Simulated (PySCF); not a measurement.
Compound: Ge(vinyl)2Cl2, C4H6Cl2Ge.
Bonds: Ge1–C2, Ge1–C7, Ge1–Cl12, Ge1–Cl13, C2–C3, C7–C8. Hydrogens: H4 on C2; H5, H6 on C3; H9 on C7; H10, H11 on C8.

Method: PySCF 2.14.0, PBE0-D3(BJ)/def2-SVP geometry optimisation, gas phase; density fitting, grid level 1; the optimiser is geomeTRIC in internal coordinates, started from a GFN2-xTB structure with every atom displaced at random (about 0.03 Å).

Step 0: E = -85772.0714 eV
```
atom  x, y, z in Å  |  force x, y, z in eV/Å
Ge1    -0.4384   -0.4689   -0.5019   -0.298   1.436   0.368
C2     -0.8351   -0.6559    1.4240    0.821  -0.443  -0.656
C3     -1.5541    0.2003    2.1564    1.238  -1.441   0.329
H4     -0.3067   -1.5396    1.8462   -0.557   0.363   0.127
H5     -1.9208    1.0927    1.7399   -0.880   1.362  -0.751
H6     -1.6668    0.0550    3.2299   -0.138  -0.074   0.190
C7      1.4261   -0.2739   -1.0897   -1.058   1.685  -0.161
C8      1.9944    0.8406   -1.6025   -5.068  -1.321   1.953
H9      1.9705   -1.1587   -0.9261    1.170  -1.448   0.038
H10     1.3763    1.7290   -1.6758   -0.001   0.403  -0.296
H11     2.9551    0.8476   -1.8723    4.306   0.180  -1.234
Cl12   -1.5396    1.3326   -1.1636    0.378  -0.301   0.195
Cl13   -1.4302   -2.0530   -1.5422    0.087  -0.401  -0.102
```

Step 1: E = -85772.4676 eV
```
atom  x, y, z in Å  |  force x, y, z in eV/Å
Ge1    -0.4234   -0.4722   -0.4804   -0.251   0.493   0.184
C2     -0.7896   -0.6967    1.4142    0.438  -0.051  -0.692
C3     -1.4934    0.2166    2.0798    0.377  -0.210   0.475
H4     -0.3182   -1.5787    1.8738   -0.318   0.120   0.159
H5     -1.8510    1.1234    1.5980   -0.265   0.113  -0.155
H6     -1.6553    0.1178    3.1573   -0.116   0.021   0.054
C7      1.4174   -0.3295   -1.0606   -0.796   0.227   0.220
C8      1.8700    0.8341   -1.5322   -0.174  -0.452   0.257
H9      2.0249   -1.2266   -0.9452    0.293  -0.064  -0.164
H10     1.2340    1.7207   -1.5913   -0.030   0.015  -0.120
H11     2.8968    0.9096   -1.8499    0.626   0.250  -0.224
Cl12   -1.4507    1.3688   -1.0908    0.197  -0.194   0.098
Cl13   -1.4309   -2.0395   -1.5504    0.019  -0.268  -0.092
```

Q: Estimate the geometry and energy of step 2. (The exact step hangs on the optimiser's Hessian estimate; all steps are aligned on step 1, rigid shifts and turns removed.)

A: E = -85772.5048 eV, largest force 0.792 eV/Å
```
atom  x, y, z in Å  |  force x, y, z in eV/Å
Ge1    -0.4616   -0.4037   -0.4860   -0.280   0.538  -0.152
C2     -0.7929   -0.6206    1.3974    0.218  -0.197   0.049
C3     -1.5232    0.1816    2.1717   -0.302   0.233  -0.276
H4     -0.3158   -1.4966    1.8426    0.107  -0.151   0.098
H5     -2.0521    1.0512    1.7497    0.165  -0.107   0.137
H6     -1.6586   -0.0201    3.2417    0.024   0.026  -0.086
C7      1.3693   -0.2528   -1.0640    0.309  -0.705   0.185
C8      1.9616    0.8128   -1.5983    0.144   0.213  -0.194
H9      1.9693   -1.1666   -0.9170   -0.098   0.118   0.037
H10     1.3912    1.7266   -1.7969    0.093   0.077   0.011
H11     3.0365    0.8025   -1.8754   -0.520   0.014   0.100
Cl12   -1.5051    1.3945   -1.1227    0.058  -0.043   0.037
Cl13   -1.3880   -2.0609   -1.5205    0.083  -0.016   0.054
```

The energy changes by -0.0372 eV. The first-order estimate −F·Δx gives -0.1945 eV and the mean of the old and new forces, exact on a quadratic surface, -0.0363 eV. The step makes an angle of 78° with the force vector and moves no atom by more than 0.262 Å.

The cost below is that of the whole optimisation. The run took 5.4 min wall, 3.8 min CPU on Intel Xeon at 2.50 GHz, one thread, shared host, and the process peaked at 0.63 GiB of memory.
